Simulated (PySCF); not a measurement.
Identify the unknown among the candidates.

All candidates are C6H5NOS.

| technique | computed result |
| --- | --- |
| 1H NMR | chemical shifts (computed TMS as zero) by class: 7.48 (1 H), 6.65 (1 H), 6.50 (1 H), 6.00 (1 H), 4.24 (1 H) ppm [GIAO PBE0/pcSseg-1] |
| Rotational structure | rotational constants A, B, C: 3.610, 1.145, 0.869 GHz [GFN2-xTB] |
| 13C NMR | chemical shifts (computed TMS as zero) by class: 172.7 (1 C), 135.2 (1 C), 120.2 (1 C), 119.1 (1 C), 106.6 (1 C), 90.8 (1 C) ppm [GIAO PBE0/pcSseg-1] |
| NMR, other nuclei | isotropic shieldings of nuclei other than C and H, by class: 117 (1 N), 222 (1 O), 384 (1 S) ppm [GIAO PBE0/pcSseg-1] |
| Dipole | 3.74 D [PBE0/pcSseg-1] |

Gas-phase values; electronic properties from PySCF, density fitting. Levels stand in brackets. One conformer (not necessarily the lowest) at the GFN2-xTB geometry, without solvent, vibrations or thermal averaging. Each NMR value is the plain mean over a class of atoms that symmetry, rotation or inversion makes alike.

Task: Which candidate is it?
A. `Oc1cc2[nH]ccc2s1`
B. `Oc1c[nH]c2ccsc12`
C. `C#Cc1cc(OC)sn1`
D. `C#C[C@@H]1C[C@@H](C#N)[S@]1=O`

Result: A. It is `Oc1cc2[nH]ccc2s1`. Numbering: `[OH:1][c:2]1[cH:3][c:4]2[nH:5][cH:6][cH:7][c:8]2[s:9]1`. Its formula, C6H5NOS, gives 5 degrees of unsaturation: 2 rings and 3 π bonds in the structure found (Kekulé form). 6 carbons fall into 6 classes; from least to most shielded: aromatic carbon bearing oxygen [C2] (172.7 ppm), ring-fusion aromatic carbon [C4] (135.2 ppm), ring-fusion aromatic carbon [C8] (120.2 ppm), aromatic CH next to a ring nitrogen [C6] (119.1 ppm), aromatic CH carbon [C7] (106.6 ppm), aromatic CH carbon [C3] (90.8 ppm). Hydrogen classes from least to most shielded: 1 H on a pyrrole-type nitrogen, N5 (7.48 ppm), 1 H on an aromatic CH next to a ring nitrogen, C6 (6.65 ppm), 1 H on an aromatic CH carbon, C7 (6.50 ppm), 1 H on an aromatic CH carbon, C3 (6.00 ppm), 1 H on a phenol-type oxygen, O1 (4.24 ppm). The other shieldings belong to: 117 ppm, pyrrole-type nitrogen [N5]; 222 ppm, phenol-type oxygen [O1]; 384 ppm, thiophene-type sulfur [S9]. The optimised geometry has point group Cs and is an asymmetric top.

The others, at the same levels:
- `C#Cc1cc(OC)sn1` fails: its computed 13C shifts are 197.7 (1 C), 150.4 (1 C), 108.0 (1 C), 85.7 (1 C), 83.6 (1 C), 60.2 (1 C) ppm, 1H shifts are 6.45 (1 H), 4.03 (3 H), 2.66 (1 H) ppm and rotational constant A is 2.678 GHz (against 3.610 GHz).
- `Oc1c[nH]c2ccsc12` fails: its computed 13C shifts are 145.1 (1 C), 138.0 (1 C), 129.5 (1 C), 120.4 (1 C), 114.6 (1 C), 107.6 (1 C) ppm, 1H shifts are 7.22 (1 H), 6.86 (1 H), 6.86 (1 H), 6.62 (1 H), 3.57 (1 H) ppm and rotational constant A is 2.522 GHz (against 3.610 GHz).
- `C#C[C@@H]1C[C@@H](C#N)[S@]1=O` fails: its computed 13C shifts are 119.9 (1 C), 88.0 (1 C), 84.7 (1 C), 59.5 (1 C), 45.6 (1 C), 27.9 (1 C) ppm, 1H shifts are 3.96 (1 H), 3.44 (1 H), 2.83 (1 H), 2.42 (1 H), 2.35 (1 H) ppm and rotational constant A is 2.695 GHz (against 3.610 GHz).

Each candidate is one conformer, not necessarily the lowest. Dipoles, sizes and rotational constants follow the conformer. The torsions of the flexible species, by atom-mapped SMILES:
- `[OH:1][c:2]1[cH:3][c:4]2[nH:5][cH:6][cH:7][c:8]2[s:9]1`: H–O1–C2–C3 0°
- `[CH:1]#[C:2][c:3]1[cH:4][c:5]([O:6][CH3:7])[s:8][n:9]1`: C4–C5–O6–C7 0°
- `[OH:1][c:2]1[cH:3][nH:4][c:5]2[cH:6][cH:7][s:8][c:9]12`: H–O1–C2–C3 180°

Cost: 5 timed runs behind this (inputs of 14 atoms) took 23 to 45 s of wall time each (median 31 s), on one thread of Arm Neoverse V1 or Intel Xeon Platinum 8259CL (where recorded). Some hosts were shared with other jobs.
